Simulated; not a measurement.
Results of a calculation; reference values are marked as such.
Al2+, 11 electrons, occupied as [Ne] 3s0.75 3d0.25 (fractional occupations, a model configuration).

Level of theory: non-relativistic Kohn-Sham, PBE, spin-polarised, spherical densities, point nucleus; open shells are filled with parallel spins first (a radial shooting solver on a logarithmic mesh with Libxc functionals).

Energy parts (eV):
part                      energy
total                  -6563.155
kinetic                 6553.544
electron-nucleus      -15446.207
Hartree                 2817.150
exchange-correlation    -487.643

Orbitals (lengths in bohr, moments of r in powers of bohr; <r^-3> diverges for s and p1/2):
| orbital | occ. | eigenvalue (eV) | <r^-3> | <r^2> |
|---|---|---|---|---|
| 1s up | 1 | -1530.000 | - | 0.01955 |
| 1s down | 1 | -1529.909 | - | 0.01956 |
| 2s up | 1 | -129.3951 | - | 0.4705 |
| 2s down | 1 | -129.1902 | - | 0.4690 |
| 2p up | 3 | -91.3842 | 35.68 | 0.4589 |
| 2p down | 3 | -91.1747 | 35.77 | 0.4560 |
| 3s up | 0.75 | -24.8687 | - | 5.486 |
| 3p up | 0 | -18.2790 | 2.799 | 7.350 |
| 3d up | 0.25 | -10.4704 | 0.09956 | 13.10 |
| 4s up | 0 | -9.5133 | - | 28.05 |

The highest occupied level is 3d up at -10.470 eV. The configuration is held as typed, so some empty levels lie below it. Virial ratio -V/T = 2.00147. The spin density at the nucleus is 3.162 e/bohr^3 (1s 0.053, 2s -0.066, 3s 3.175), a Fermi contact field of 166 T.

Run time: the run behind this took 0.15 s of wall time on one thread (processor not recorded).
